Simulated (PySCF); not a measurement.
These are PBE-D3(BJ)/def2-TZVP in PySCF values and carry that method's errors. Gas-phase values, no solvent. Excitations are Tamm–Dancoff values on a coarser integration grid. The basis has no diffuse functions, so Rydberg states are missing or too high.

Reference species (SMILES): `BC` (neutral, multiplicity 1).

```
Quantity           Result
---------------  --------
HOMO–LUMO gap     5.31 eV
LUMO             -2.26 eV
S1–T1 gap (TDA)   0.68 eV
```

Changed species: `CBC` (1 of 3 CH3 replaced by H; the reference has 2 of 3 CH3 replaced by H).

Q: Give the shifts of the HOMO–LUMO gap, LUMO and S1–T1 gap (TDA).

A: the HOMO–LUMO gap rises by 0.30 eV, to 5.61 eV; the LUMO rises by 0.63 eV, to -1.63 eV; the S1–T1 gap (TDA) falls by 0.08 eV, to 0.60 eV.
